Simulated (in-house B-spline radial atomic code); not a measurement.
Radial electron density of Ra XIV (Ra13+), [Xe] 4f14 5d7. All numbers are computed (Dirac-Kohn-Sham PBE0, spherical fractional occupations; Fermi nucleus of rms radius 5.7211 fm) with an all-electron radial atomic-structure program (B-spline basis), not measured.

Caution: exact exchange at fractional occupations of open shells leaves self-interaction of up to several eV.

Columns: r (bohr), 4πr²n(r) (electrons per bohr), bar.

```
0.000341    3.793 #
0.000419    5.182 #
0.000513    7.003 ##
0.000629     9.43 ##
0.000771    12.62 ###
0.000945    16.77 ####
 0.00116    22.15 ######
 0.00142    28.89 ########
 0.00174    37.34 ##########
 0.00213    47.56 ############
 0.00262    59.95 ################
 0.00321     73.8 ###################
 0.00393     88.7 #######################
 0.00482    103.8 ###########################
 0.00591    117.5 ###############################
 0.00724    127.8 #################################
 0.00887      133 ###################################
  0.0109    132.2 ###################################
  0.0133    126.7 #################################
  0.0163    119.9 ###############################
    0.02    117.5 ###############################
  0.0246    124.8 #################################
  0.0301    141.5 #####################################
  0.0369    160.3 ##########################################
  0.0452    168.4 ############################################
  0.0554    158.9 ##########################################
   0.068    140.9 #####################################
  0.0833    135.2 ###################################
   0.102    149.4 #######################################
   0.125    161.6 ##########################################
   0.153    144.7 ######################################
   0.188    109.5 #############################
   0.231    96.43 #########################
   0.283    109.5 #############################
   0.346    109.3 #############################
   0.425    79.52 #####################
   0.521    47.82 ############
   0.638     34.2 #########
   0.782     28.7 ########
   0.959    19.47 #####
    1.18    8.793 ##
    1.44    2.636 #
    1.77   0.4484 
    2.16  0.04389 
    2.65 0.001848 
    3.25    3e-05
```

On this grid the curve has 4 maxima, near 0.00887, 0.0452, 0.125, 0.283 bohr.

The 5p1/2 radial function P(r) = rR(r), positive near the nucleus, with its small component Q(r) (sign convention: Q ≈ (P' + κP/r)/2c):

```csv
r (bohr),P,Q
0.000227,0.004752,0.01386
0.000341,0.007123,0.01895
0.000513,0.01044,0.02574
0.000771,0.01523,0.03465
0.00116,0.02244,0.04623
0.00174,0.03352,0.06071
0.00262,0.05123,0.07827
0.00393,0.07931,0.09757
0.00591,0.124,0.1159
0.00887,0.1909,0.1272
0.0133,0.28,0.1221
0.02,0.3694,0.0897
0.0301,0.3861,0.02737
0.0452,0.2084,-0.0429
0.068,-0.2104,-0.07208
0.102,-0.5487,-0.02632
0.153,-0.1923,0.04107
0.231,0.672,0.03368
0.346,0.4821,-0.02165
0.521,-0.896,-0.0277
0.782,-1.344,-0.001761
1.18,-0.5638,0.004405
1.77,-0.07046,0.0008575
2.65,-0.00173,2.539e-05
```

Run time: the run behind this needed 2.5 s (wall time) on one thread (processor not recorded).
